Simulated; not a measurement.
Values are calculated unless marked as measured or tabulated.
All-electron atom: In19+ in [Ar] 3d10 4s2.

Code: a radial shooting solver on a logarithmic mesh with Libxc functionals. Model: scalar-relativistic Kohn-Sham, PBE, spin-polarised, spherical densities, finite nucleus; Fermi nuclear charge, rms radius 4.6156 fm.

Energy parts (hartree):
| part | energy |
|---|---|
| total | -5733.58304 |
| kinetic | 5982.24298 |
| electron-nucleus | -13257.12380 |
| Hartree | 1683.06609 |
| exchange-correlation | -141.76831 |

Orbitals (lengths in bohr, moments of r in powers of bohr; <r^-3> diverges for s and p1/2):
orbital  occ.  eigenvalue (hartree)     <r^2>  <r^-3>      <r>      <r^4>
1s          2             -1039.580  0.001194       -  0.02971  3.717e-06
2s          2             -171.9976   0.01942       -   0.1284  0.0006472
2p          6             -156.4279   0.01531    4386   0.1120  0.0004641
3s          2             -47.31769    0.1355       -   0.3445    0.02778
3p          6             -42.20141    0.1353   826.6   0.3418    0.02890
3d         10             -34.34617    0.1182   115.0   0.3164    0.02515
4s          2             -20.22774    0.6123       -   0.7389     0.5226

The highest occupied level is 4s at -550.42 eV. The density falls to 0.001 e/bohr^3 at r = 1.57 bohr.

Run time: the run behind this needed 0.13 s of wall time on one thread (processor not recorded).
